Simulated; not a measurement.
C2H6O2, charge +1, doublet, geometry from GFN2-xTB (a state made from the parent by changing its charge; the spin is typed, not shown lowest). Base run: SVWN5/STO-3G.

Input for the program:
Input:
```yaml
crystal:
  periodic: [false, false, false]
  atoms:
    - {symbol: O, position_ang: [1.25431515, -0.28807363, 0.47898233]}
    - {symbol: C, position_ang: [0.64901850, 0.65692133, -0.31971060]}
    - {symbol: C, position_ang: [-0.83732322, 0.33299899, -0.41881992]}
    - {symbol: O, position_ang: [-1.23504199, -0.76109848, 0.26406074]}
    - {symbol: H, position_ang: [2.20557599, -0.14585560, 0.58824908]}
    - {symbol: H, position_ang: [0.79090590, 1.68297447, 0.07548486]}
    - {symbol: H, position_ang: [1.10066030, 0.69215706, -1.33157751]}
    - {symbol: H, position_ang: [-1.46545157, 1.19793153, -0.09913407]}
    - {symbol: H, position_ang: [-1.16124329, 0.22485462, -1.48100312]}
    - {symbol: H, position_ang: [-0.49480433, -1.19820709, 0.73481933]}
basis:
  gaussian:
    orbitals: STO-3G
hamiltonian:
  xc: {name: SVWN5}
total_charge: 1
magnetization: {spin_polarized: true, initial_magnetization: 1}
```

The base run was repeated with changes; each row names its change, and settings that it needs were set with it.

| change | ΔE vs base (eV) |
|---|---|
| base | 0.00 |
| occupation = up:A':12 A'':5 down:A':13 A'':3 | 14.64 |
| occupation = up:A':13 A'':4 down:A':13 A'':3 | 0.00 |
| occupation = up:A':14 A'':3 down:A':13 A'':3 | 9.37 |
| symmetry_tolerance_ang = 0.01 | 0.00 |
